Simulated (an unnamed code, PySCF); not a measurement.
System: B2H4, charge 0, multiplicity 1. SMILES: BB
Coordinates optimised at B3LYP-D3(BJ)/def2-TZVP (unnamed code):
```
B
H 1 1.1966
H 1 1.1966 2 115.74
B 1 1.6266 2 122.13 3 -180.00
H 4 1.1966 1 122.13 2 90.00
H 4 1.1966 5 115.74 1 180.00
```

PBE beside other levels, property by property. Cores are frozen in the correlated levels unless marked. Open shells are spin-unrestricted. No spin-orbit coupling. No relativistic terms. CBS marks a two-point X^-3 extrapolation of the correlation energy; Hartree-Fock from the larger set. Rows marked 298 K are enthalpies with B3LYP-D3(BJ) harmonic zero-point and thermal terms from PySCF. Atomisation energies are electronic, to ground-state atoms; the column to compare with has the core term from cc-pwCVTZ added, other frozen-core levels have none. The coupled-cluster column (unnamed code) is a level with limits of its own: CCSD(T)/CBS(def2-TZVPPD,def2-QZVPPD).

| property | PBE/def2-TZVPD (unnamed code) | B3LYP-D3(BJ)/def2-TZVPD (unnamed code + dftd3) | PBE0/def2-TZVPD (unnamed code) | RI-MP2/CBS(cc-pVTZ,cc-pVQZ) (unnamed code) | coupled cluster |
|---|---|---|---|---|---|
| atomisation energy (kcal/mol) | 454.2 | 459.1 | 453.1 | 450.1 | 450.0 |
| B-B bond dissociation enthalpy, 298 K, to [BH2] (BH2) + [BH2] (BH2) (kcal/mol) | 106.8 | 104.8 | 104.8 | 104.8 | 104.9 |
| B-H bond dissociation enthalpy, 298 K, to [BH]B + H atom (kcal/mol) | 79.7 | 84.6 | 81.0 | 84.5 | 85.6 |

As the rows show:
- atomisation energy: PBE lies 4.2 kcal/mol above coupled cluster.
- B-B bond dissociation enthalpy, 298 K, to [BH2] (BH2) + [BH2] (BH2): PBE lies 1.9 kcal/mol above coupled cluster.
- B-H bond dissociation enthalpy, 298 K, to [BH]B + H atom: PBE lies 5.9 kcal/mol below coupled cluster.
